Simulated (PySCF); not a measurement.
Compounds:

A. SMILES C=C/C=N/N
B. SMILES C=C(C#N)OCC
C. SMILES CC1(C)C[C@@H]([SiH3])[C@]1(C)F

Spectrum 1. $^{13}$C{$^{1}$H} NMR (computed): δ 145.1 (CH), 139.9 (CH), 121.0 (CH2).

Spectrum 2. $^{13}$C{$^{1}$H} NMR (computed): δ 99.1 (C), 45.5 (C), 32.3 (CH2), 26.2 (CH3), 26.1 (CH), 25.2 (CH3), 21.1 (CH3).

Spectrum 3. $^{13}$C{$^{1}$H} NMR (computed): δ 144.0 (C), 119.2 (C), 114.6 (CH2), 68.8 (CH2), 17.3 (CH3).

Theoretical values (PySCF 2.14.0 with density-fitted response routines): B3LYP/pcJ-1 coupling constants (spin–dipole term left out of most H,H and C,H couplings), σ from GIAO-PBE0/pcSseg-1, geometry from GFN2-xTB. Relativity neglected, gas phase, a single conformation, one averaged value for each set of equivalent atoms.

Chemical shifts δ = σref − σ; $^{13}$C vs TMS, all at this level. Splittings of carbon signals by F and P are missing where no couplings were computed. Shifts are as computed. Against solution values, carbons near 30 ppm lie about +3 ppm off and those near 130 ppm about +5 ppm. Of 1211 compounds with measured shifts, 218 miss one by over three times the rms of a fit or turn the order of signals round; such compounds aren't used in these exercises.

**Question.** Match each spectrum to its structure.

**Answer.** 1–A, 2–C, 3–B.

- Spectrum 1 (A): 3 $^{13}$C signals; δC 145.1 is an alkene CH; δC 121.0 is a terminal =CH2 carbon.
- Spectrum 2 (C): 7 $^{13}$C signals; δC 99.1 is a fully substituted sp3 carbon bonded to F; δC 45.5 is a quaternary sp3 carbon in a ring.
- Spectrum 3 (B): 5 $^{13}$C signals; δC 144.0 is an alkene carbon bearing oxygen; δC 119.2 is a nitrile carbon.

Wall time of the runs: PBE0/pcSseg-1 NMR shielding (3 runs, 11 to 24 atoms), 22 s to 2 min each; B3LYP/pcJ-1 indirect spin-spin coupling (11 atoms), 48 s. They ran on one thread of Arm Neoverse N1 or Intel Xeon Platinum 8375C (where recorded). The times give a sense of scale, and aren't a controlled comparison. Some hosts were shared with other jobs.
